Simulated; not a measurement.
The numbers below are computed, except where a source is named.
Dispersion coefficients C6 (hartree bohr^6) between ground-configuration atoms and ions, from the Casimir-Polder integral (3/pi) of alpha_A(iw) alpha_B(iw). Code: a radial shooting solver on a logarithmic mesh with Libxc functionals. Model: scalar-relativistic Kohn-Sham, LB94 model potential, spin-unpolarised, spherical densities, finite nucleus; Fermi nuclear charge, rms radius of each element as measured or else 0.836 A^(1/3) + 0.57 fm. Response by self-consistent Sternheimer equations with the Hartree and adiabatic LDA kernel, the relativistic mass of each level held fixed and spin-orbit coupling left out. For heavy and open-shell atoms this level of theory can miss by tens of per cent.

| C6 | Hs | Mn | F | La+ | Kr | Ac+ |
|---|---|---|---|---|---|---|
| Hs | 469.0 |  |  |  |  |  |
| Mn | 421.1 | 413.3 |  |  |  |  |
| F | 62.34 | 50.59 | 9.274 |  |  |  |
| La+ | 362.7 | 331.8 | 47.58 | 282.4 |  |  |
| Kr | 244.7 | 211.2 | 33.76 | 187.9 | 130.0 |  |
| Ac+ | 692.6 | 677.1 | 84.06 | 546.2 | 348.0 | 1111 |

Static polarisabilities (bohr^3): Hs ([Rn] 5f14 6d6 7s2) 38.76, Mn ([Ar] 3d5 4s2) 49.69, F ([He] 2s2 2p5) 3.546, La+ ([Xe] 5d2) 35.10, Kr ([Kr]) 16.93, Ac+ ([Rn] 7s2) 83.08. The combination rule 2 Ca Cb / ((alpha_b/alpha_a) Ca + (alpha_a/alpha_b) Cb) gives 48.08 for F-Mn, against 50.59 from the integral.

Time and hardware: 6 timed runs behind this took 0.2 to 1.5 s of wall time each (median 0.71 s), on one thread (processor not recorded).
